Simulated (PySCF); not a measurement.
**Level dependence for Mo(CO)6 ([O+]#[C-]->[Mo](<-[C-]#[O+])(<-[C-]#[O+])(<-[C-]#[O+])(<-[C-]#[O+])<-[C-]#[O+], C6MoO6)**

Geometry:
```csv
atom,x (Å),y (Å),z (Å)
Mo1,0.002,0.001,0.002
C2,-0.014,0.001,1.982
O3,-0.033,0.006,3.116
C4,0.008,0.010,-1.978
O5,0.007,0.023,-3.112
C6,1.982,0.003,0.003
O7,3.117,-0.003,-0.007
C8,-1.977,-0.014,-0.012
O9,-3.112,-0.028,-0.024
C10,-0.006,1.980,0.007
O11,-0.011,3.115,0.013
C12,0.014,-1.979,0.003
O13,0.025,-3.114,0.008
```

Two-component X2C with spin–orbit coupling, PySCF, GFN2-xTB geometry. At PBE0/x2c-SVPall-2c (x2c-SVPall-2c with free s on Mo), spin–orbit X2C, in dichloromethane: σ(Mo, atom 1), ppm = 2194; σ(C2), ppm = 2.3.

Task: How do these values move with PBE0/x2c-SVPall-2c (x2c-SVPall-2c with free s on Mo), spin–orbit X2C, in water; PBE0/x2c-SVPall-2c (x2c-SVPall-2c with free s on Mo), spin–orbit X2C?

Result: 
```tsv
level	σ(Mo, atom 1), ppm	σ(C2), ppm	basis functions
PBE0/x2c-SVPall-2c (x2c-SVPall-2c with free s on Mo), spin–orbit X2C, in water	2191	2.1	247
PBE0/x2c-SVPall-2c (x2c-SVPall-2c with free s on Mo), spin–orbit X2C	2207	3.3	247
```

σ(Mo, atom 1), ppm: from 2191 (PBE0/x2c-SVPall-2c (x2c-SVPall-2c with free s on Mo), spin–orbit X2C, in water) to 2207 (PBE0/x2c-SVPall-2c (x2c-SVPall-2c with free s on Mo), spin–orbit X2C). σ(C2), ppm: from 2.1 (PBE0/x2c-SVPall-2c (x2c-SVPall-2c with free s on Mo), spin–orbit X2C, in water) to 3.3 (PBE0/x2c-SVPall-2c (x2c-SVPall-2c with free s on Mo), spin–orbit X2C).

Run times: 3 timed runs behind this (inputs of 13 atoms) needed 7 to 8.7 min of wall time each, on one thread of Arm Neoverse V2. The hosts were shared with other jobs, which can slow a run.
